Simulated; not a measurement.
Ideal-gas functions of `O=CB[SiH2]F` at 800 K and 1 bar, from a frequency run at PBE0-D4/def2-TZVP.

Molar mass 89.94 g/mol, point group C1 (symmetry number 1), electronic degeneracy 1, moments of inertia 63.238, 213.59, 243.707 u Å². Harmonic wavenumbers (cm⁻¹, unscaled): 62, 95, 137, 184, 350, 497, 584, 725, 745, 845, 869, 906, 941, 1010, 1093, 1364, 1689, 2206, 2223, 2631, 3039.

Use S(trans) = R[1.5 ln M + 2.5 ln T − 1.1517]; rotational temperatures θ = 24.2544 K / I; S(rot) = R[ln(√π/σ · √(T³/θAθBθC)) + 1.5]; for each mode x = 1.438777 ν̃/T, S = R[x/(eˣ − 1) − ln(1 − e⁻ˣ)] and H = RT x/(eˣ − 1); 1 cm⁻¹ = 0.0119627 kJ/mol; R = 8.31446 J/(mol·K).

**Question.** By hand: the entropy, in J/(mol·K).

**Answer.** Translation 185.5. Rotation: θ = 0.3835, 0.1136, 0.0995 K, giving 123.2. Vibration, mode by mode: 26.56, 23.02, 19.98, 17.55, 12.30, 9.52, 8.28, 6.67, 6.48, 5.59, 5.40, 5.12, 4.87, 4.41, 3.92, 2.67, 1.68, 0.80, 0.78, 0.42, 0.23, in all 166.2. Electronic 0.0. Sum 474.9 J/(mol·K).

**Question.** By hand: H − E and G − E in kJ/mol, counted from the electronic energy.

**Answer.** Zero-point energy ½ × 22195 × 0.0119627 = 132.8; thermal vibration 62.1; translation, rotation and pV give 4 RT = 26.6. H − E = 221.5 kJ/mol, and G − E = 221.5 − 800 × 474.9/1000 = -158.4 kJ/mol.

Vibration gives 35 % of the entropy, 69.6 J/(mol·K) of it from the modes under 150 cm⁻¹: soft modes count most, and the harmonic formula is weakest for them. The sum counts one conformer and one mirror image; others add a mixing term.

Wall-clock times of runs on this molecule (9 atoms): PBE0-D4/def2-TZVP relaxation, 73 s; PBE0-D4/def2-TZVP vibrational analysis, 3.3 min. They ran on 2 threads of Arm Neoverse V1. The hosts were shared, so the times are rough. The program was a development build.
